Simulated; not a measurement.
Reactions of `CC=CCCC`.

Isolated molecules relaxed with PBE0-D4/def2-TZVP; ΔE leaves out vibrations. CCSD(T)/CBS is the MP2 limit (def2-TZVPP, def2-QZVPP) plus CCSD(T) − MP2 in def2-TZVPP, frozen cores. This one scheme is used for every species. Double bonds are as drawn, so ΔE can hold a change between cis and trans. Elements past krypton have def2 core potentials. For I outer-core shells are correlated without core-valence functions, which leaves a few kJ/mol of doubt a bond. Each species was taken in one conformer, which may not be the lowest.

```tsv
reaction	CCSD/CBS(def2) (kcal/mol)	CCSD(T)/CBS(def2) (kcal/mol)
`C/C=C/CCC` + `O[SiH2]S[SiH2]F` → `CO[SiH2]S[SiH2]F` + `C=CCCC`	16.3	16.5
`C/C=C/CCC` + HI → `CCCI` + `C=CC`	1.1	0.7
`C/C=C/CCC` + `CCC(C)C` → `CCCC(C)C(C)C` + `C=CC`	2.7	2.3
`C/C=C/CCC` + `BN[SiH2]O` → `BN[SiH2]OC` + `C=CCCC`	16.3	16.7
`C/C=C/CCC` + `BN` → `C/C=C\BN` + `CCC`	-10.5	-10.4
`C/C=C/CCC` + NH₃ → `C/C=C/N` + `CCC`	5.4	5.7
```

Largest T1 diagnostic: 0.012, for `BN`.

Wall times of runs on species here: PBE0-D4/def2-TZVP vibrational analysis (9 runs), 3.6 s to 3.4 min each. They ran on 2 to 4 threads of various AMD EPYC, Arm Neoverse and Intel Xeon processors (where recorded). Some shared hosts; development build.
